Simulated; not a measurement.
Values are calculated unless marked as measured or tabulated.
All-electron atom: neutral dubnium in [Rn] 5f14 6d3 7s2 (the NIST ground configuration). Code: a radial shooting solver on a logarithmic mesh with Libxc functionals. Model: scalar-relativistic Kohn-Sham, PBE, spin-unpolarised, spherical densities, finite nucleus; Fermi nuclear charge, rms radius 5.96 fm (estimated from 0.836 A^(1/3) + 0.57 fm); hard spherical wall at 5 bohr.

Local quantities along the radius. ELF = 1/(1 + alpha^2) is the electron localisation function; alpha = (tau - tau_W)/tau_unif compares the Pauli kinetic energy density with that of the uniform gas. tau is taken from the large components.

r (bohr)     ELF    alpha
0.0006422  1.000  0.01440
0.0008566  1.000  0.01705
0.001152   1.000  0.02097
0.001548   0.999  0.02687
0.002082   0.999  0.03630
0.002777   0.997  0.05189
0.003733   0.993  0.08148
0.005019   0.980   0.1419
0.006748   0.929   0.2770
0.009      0.752   0.5740
0.0121     0.445    1.118
0.01627    0.338    1.398
0.0217     0.512   0.9762
0.02917    0.726   0.6141
0.03922    0.707   0.6437
0.05273    0.427    1.159
0.07033    0.399    1.227
0.09456    0.672   0.6981
0.1271     0.580   0.8512
0.1709     0.334    1.412
0.228      0.649   0.7358
0.3065     0.627   0.7718
0.4121     0.289    1.568
0.554      0.606   0.8055
0.7389     0.575   0.8595
0.9935     0.463    1.078
1.336      0.491    1.018
1.781      0.372    1.300
2.395      0.335    1.409
3.22       0.461    1.082
4.329      0.141    2.466

On this mesh the ELF has minima near r = 0.016, 0.061, 0.17, 0.41, 2.1 bohr, which separate the shells, and maxima near 0.034 (0.75), 0.11 (0.69), 0.27 (0.71), 0.64 (0.64), 1.3 (0.49), 3.2 (0.46).

Self-consistent cycle (total energy in hartree, residual of the potential): 1: -39445.09931, 2e+01; 2: -39450.42955, 9e+00; 3: -39448.87707, 2e+00; 4: -39448.00406, 2e-01; 5: -39448.01575, 3e-02; 6: -39448.02056, 8e-03; 7: -39448.02089, 2e-04; 8: -39448.02089, 4e-04; 9: -39448.02090, 5e-05; 10: -39448.02090, 1e-05; 11: -39448.02091, 3e-06; 12: -39448.02091, 2e-07; 13: -39448.02091, 4e-08; 14: -39448.02091, 2e-08; 15: -39448.02091, 3e-09.

Cost: the calculation behind this took 0.25 s of wall time on one thread of Arm Neoverse N1. The host was shared, so the time is rough.
